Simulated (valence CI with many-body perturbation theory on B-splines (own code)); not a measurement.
The numbers below are computed, except where a source is named.
## Hyperfine factors and g values of Sg75+

Level of theory: valence CI with perturbative core correlation (CI+MBPT): three valence electrons over a frozen Dirac-Fock core [Ar] 3d10, a basis of 11 s, 11 p, 10 d, 8 f, 5 g, 2 h functions for each j, with the one-electron correlation potential Σ1, the two-electron term Σ2, the three-electron term Σ3, Breit, model QED; selected CI, second order for the rest, scaled by the run's own slope (own B-spline code, finite nucleus).

No measured spectrum was set against this ion. As an estimate, large intervals hold to a few tenths of a per cent, small ones and those within an open d or f shell to about a per cent.

A/g_I is the dipole constant over the nuclear g factor μ/I (μ in nuclear magnetons, uniformly magnetised nucleus), B/Q the quadrupole constant per barn. Both hold the static response of the core; the bare values leave it out. Large factors of s and p1/2 electrons are usually good to 5 to 10 %; those of open d and f shells near neutrality can be off by tens of per cent, and small factors of p3/2, d and f electrons come from cancelling terms and can be off by a factor of two or in sign, in half-filled shells by more. B is blank for J = 1/2, where it vanishes, and for nearly pure S terms. Energies count from the lowest level.

Levels are named by their leading jj configuration (3d3/2^4 stands for four electrons in 3d with j = 3/2), which in mixed levels can hold well under half, so a name can repeat and another be missing. Letters in brackets count levels of one name in rising energy.

| Level | E (× 10³ cm⁻¹) | g | A/g_I (MHz) | A/g_I bare | B/Q (MHz/b) | B/Q bare |
| --- | --- | --- | --- | --- | --- | --- |
| (4s^2 4p1/2) J=1/2 | 0.00 | 0.647 | 5690000 | 5550000 |  |  |
| (4s 4p1/2^2) J=1/2 | 1554.8 | 2.032 | 1.41e+07 | 1.38e+07 |  |  |
| (4s^2 4p3/2) J=3/2 | 5626.1 | 1.321 | 249000 | 239000 | 575000 | 563000 |
| (4s 4p1/2 4p3/2) J=3/2 [a] | 6982.6 | 1.614 | 2670000 | 2600000 | 472000 | 462000 |
| (4s 4p1/2 4p3/2) J=5/2 | 7103.5 | 1.325 | 4110000 | 4000000 | 515000 | 504000 |
| (4s 4p1/2 4p3/2) J=3/2 [b] | 7252.8 | 1.014 | 452000 | 439000 | 265000 | 259000 |
| (4s 4p1/2 4p3/2) J=1/2 | 7277.1 | 1.301 | -6170000 | -6020000 |  |  |
| (4s^2 4d3/2) J=3/2 | 7917.3 | 0.797 | 93200 | 94700 | 112000 | 111000 |
| (4p1/2^2 4p3/2) J=3/2 | 8799.0 | 1.306 | 310000 | 298000 | 541000 | 529000 |
| (4s^2 4d5/2) J=5/2 | 8954.6 | 1.190 | 70600 | 70900 | 105000 | 103000 |
| (4s 4p1/2 4d3/2) J=3/2 [a] | 9155.8 | 0.514 | -1070000 | -1040000 | 106000 | 104000 |
| (4s 4p1/2 4d3/2) J=5/2 | 9273.5 | 1.009 | 4030000 | 3930000 | 78400 | 78200 |
| (4s 4p1/2 4d3/2) J=1/2 | 9448.4 | 0.423 | -6390000 | -6230000 |  |  |
| (4s 4p1/2 4d3/2) J=3/2 [b] | 9485.9 | 1.235 | 3790000 | 3700000 | 72000 | 70900 |
| (4s 4p1/2 4d5/2) J=5/2 [a] | 10326 | 1.353 | 1220000 | 1190000 | 100000 | 98100 |
| (4s 4p1/2 4d5/2) J=7/2 | 10422 | 1.228 | 2840000 | 2780000 | 54600 | 53700 |
| (4s 4p1/2 4d5/2) J=5/2 [b] | 10500 | 1.032 | 28300 | 30900 | 102000 | 100000 |
| (4s 4p1/2 4d5/2) J=3/2 | 10519 | 1.118 | -3810000 | -3710000 | 53300 | 52400 |
| (4p1/2^2 4d3/2) J=3/2 | 10930 | 0.781 | 127000 | 125000 | 108000 | 108000 |
| (4s^2 4f5/2) J=5/2 | 11251 | 0.846 | 20700 | 24000 | 35000 | 31500 |
| (4s^2 4f7/2) J=7/2 | 11595 | 1.133 | 42800 | 43800 | 37100 | 31300 |
| (4p1/2^2 4d5/2) J=5/2 | 12083 | 1.186 | -5380 | -412 | 87300 | 85600 |
| (4s 4p1/2 4f5/2) J=5/2 [a] | 12602 | 0.754 | -515000 | -500000 | 30500 | 27300 |
| (4s 4p3/2^2) J=5/2 | 12660 | 1.334 | 2590000 | 2530000 | 56600 | 55100 |
| (4s 4p1/2 4f5/2) J=7/2 | 12707 | 0.989 | 2810000 | 2750000 | -6110 | -8610 |
| (4s 4p1/2 4f5/2) J=3/2 | 12764 | 0.678 | -3850000 | -3750000 | -4060 | -5400 |
| (4s 4p1/2 4f5/2) J=5/2 [b] | 12784 | 1.113 | 2080000 | 2030000 | 65500 | 62300 |
| (4s 4p3/2^2) J=1/2 | 12896 | 1.959 | 1.42e+07 | 1.38e+07 |  |  |
| (4s 4p3/2^2) J=3/2 | 12946 | 1.160 | -2600000 | -2540000 | -44300 | -43500 |
| (4s 4p1/2 4f7/2) J=7/2 [a] | 12973 | 1.220 | 611000 | 599000 | 28300 | 22700 |
| (4s 4p1/2 4f7/2) J=9/2 | 13076 | 1.177 | 2220000 | 2160000 | -18500 | -23200 |
| (4s 4p1/2 4f7/2) J=7/2 [b] | 13109 | 1.050 | 85000 | 86000 | 65100 | 59300 |
| (4s 4p1/2 4f7/2) J=5/2 | 13130 | 1.066 | -2700000 | -2630000 | 5670 | 1780 |
| (4p1/2^2 4f5/2) J=5/2 | 14330 | 0.970 | 538000 | 524000 | 2100 | 323 |
| (4p1/2 4p3/2^2) J=3/2 | 14362 | 1.447 | -775000 | -761000 | 15200 | 14900 |
| (4p1/2 4p3/2^2) J=5/2 | 14408 | 1.055 | 921000 | 896000 | 24800 | 23200 |
| (4p1/2 4p3/2^2) J=1/2 | 14489 | 0.654 | 5750000 | 5600000 |  |  |
| (4p1/2^2 4f7/2) J=7/2 | 14728 | 1.133 | 11900 | 16000 | 7140 | 1860 |
| (4s 4p3/2 4d3/2) J=3/2 [a] | 14898 | 1.267 | 1410000 | 1370000 | 1310 | 452 |
| (4s 4p3/2 4d3/2) J=1/2 [a] | 14901 | 2.198 | 6520000 | 6350000 |  |  |

The run behind this took 2.1 min (wall time) on one thread of Intel Xeon Platinum 8259CL (Skylake/Cascade Lake). The host was shared with other jobs, which can slow a run.
